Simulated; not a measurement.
Vertical ionisation energy (eV) of eight silicon and germanium compounds: PBE beside PBE0, computed with an electronic-structure code for isolated molecules in the bases named; differences from unrounded values. The eight are the first of their class met in an unordered collection, after screening for sound electronic states; none was chosen by its value. Functionals give these values as differences of separate SCF runs (ΔSCF), EOM-CCSD as a root; each molecule has one DFT geometry for both levels.

```json
[
 {"molecule": "C₂H₅NOSi, SMILES C#C[Si@H](N)O", "basis": "def2-SVPD", "PBE0": "9.81", "PBE": "9.40", "difference": "-0.41"},
 {"molecule": "propoxy(silyl)silane (C₃H₁₂OSi₂), SMILES O([SiH2][SiH3])CCC", "basis": "def2-SVPD", "PBE0": "9.83", "PBE": "?", "difference": "?"},
 {"molecule": "Si(F)(Cl)(Br)(OH) (BrClFHOSi), SMILES O[Si](F)(Cl)Br", "basis": "def2-SVPD", "PBE0": "11.41", "PBE": "10.92", "difference": "-0.49"},
 {"molecule": "C3H14Si3, SMILES C[C@H](C[SiH3])[SiH2][SiH3]", "basis": "def2-SVPD", "PBE0": "9.63", "PBE": "9.29", "difference": "-0.34"},
 {"molecule": "C3H10Si3, SMILES C=C1[SiH2][SiH2][C@H]1[SiH3]", "basis": "def2-SVPD", "PBE0": "8.91", "PBE": "8.76", "difference": "-0.15"},
 {"molecule": "ClH5SSi2, SMILES [SiH3]S[SiH2]Cl", "basis": "def2-SVPD", "PBE0": "9.77", "PBE": "9.54", "difference": "-0.23"},
 {"molecule": "C2H4FNOSi, SMILES O(C#N)[Si@H](F)C", "basis": "def2-SVPD", "PBE0": "11.35", "PBE": "?", "difference": "?"},
 {"molecule": "CH₄Cl₂Ge, SMILES [CH3][GeH]([Cl])[Cl]", "basis": "def2-SVPD", "PBE0": "10.81", "PBE": "?", "difference": "?"}
]
```

Fill in the missing entries. (The exact figures need the calculation; the answer reports its results.)


- CH₄Cl₂Ge, SMILES [CH3][GeH]([Cl])[Cl], PBE: 10.31
- CH₄Cl₂Ge, SMILES [CH3][GeH]([Cl])[Cl], difference: -0.50
- propoxy(silyl)silane (C₃H₁₂OSi₂), SMILES O([SiH2][SiH3])CCC, PBE: 9.37
- propoxy(silyl)silane (C₃H₁₂OSi₂), SMILES O([SiH2][SiH3])CCC, difference: -0.46
- C2H4FNOSi, SMILES O(C#N)[Si@H](F)C, PBE: 10.92
- C2H4FNOSi, SMILES O(C#N)[Si@H](F)C, difference: -0.43

PBE lies below PBE0 in 8 and above it in 0 of the eight; the mean signed difference is -0.38 and the largest -0.50 eV.
